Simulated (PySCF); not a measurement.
Isomers of C5H6FP.

All values: PBE0/pcSseg-1 (PySCF) at GFN2-xTB geometries, gas phase, one conformer each.

(1) Rank by LUMO energy, highest first.
A. `c1(F)c(C)cc[pH]1`
B. `[F:1][C:2]1=[CH:3][P:4]1[CH:5]1[CH2:6][CH2:7]1` with C3–P4–C5–C6 -167°
C. `[CH:1]#[C:2][CH2:3]/[P:4]=[C:5](/[CH3:6])[F:7]` with C2–C3–P4–C5 75°

(2) Rank by HOMO energy, highest first.
A. `[CH2:1]=[CH:2][CH2:3][P:4]1[CH:5]=[C:6]1[F:7]` with C1–C2–C3–P4 103°, C2–C3–P4–C5 -35°
B. `Cc1cc[pH]c1F`
C. `[CH:1]#[C:2][CH2:3]/[P:4]=[C:5](/[CH3:6])[F:7]` with C2–C3–P4–C5 75°

Results:

(1) B (-0.20 eV), A (-1.10 eV), C (-1.42 eV).

(2) B (-6.54 eV), A (-6.71 eV), C (-6.95 eV).

All values together:

| SMILES | μ (D) | HOMO (eV) | LUMO (eV) | lowest IAO charge (e) | highest IAO charge (e) | lowest Hirshfeld charge (e) | highest Hirshfeld charge (e) |
| --- | --- | --- | --- | --- | --- | --- | --- |
| C=CCP1C=C1F | 1.29 | -6.71 | -0.29 | -0.463 (C) | +0.456 (P) | -0.128 (C) | +0.133 (P) |
| C#CC/P=C(/C)F | 1.31 | -6.95 | -1.42 | -0.445 (C) | +0.282 (P) | -0.129 (C) | +0.089 (H) |
| Cc1cc[pH]c1F | 1.83 | -6.54 | -1.10 | -0.429 (C) | +0.399 (P) | -0.117 (C) | +0.128 (P) |
| FC1=CP1C1CC1 | 1.58 | -6.83 | -0.20 | -0.385 (C) | +0.483 (P) | -0.115 (C) | +0.140 (P) |

Conformers: `[CH2:1]=[CH:2][CH2:3][P:4]1[CH:5]=[C:6]1[F:7]` with C1–C2–C3–P4 103°, C2–C3–P4–C5 -35°; `[CH:1]#[C:2][CH2:3]/[P:4]=[C:5](/[CH3:6])[F:7]` with C2–C3–P4–C5 75°; `[F:1][C:2]1=[CH:3][P:4]1[CH:5]1[CH2:6][CH2:7]1` with C3–P4–C5–C6 -167°.

Cost: 4 timed runs behind this (PBE0/pcSseg-1 NMR shielding; inputs of 13 atoms) took 13 to 34 s of wall time each, on one thread of Arm Neoverse N1 or Arm Neoverse V2 (where recorded). Some hosts were shared with other jobs.
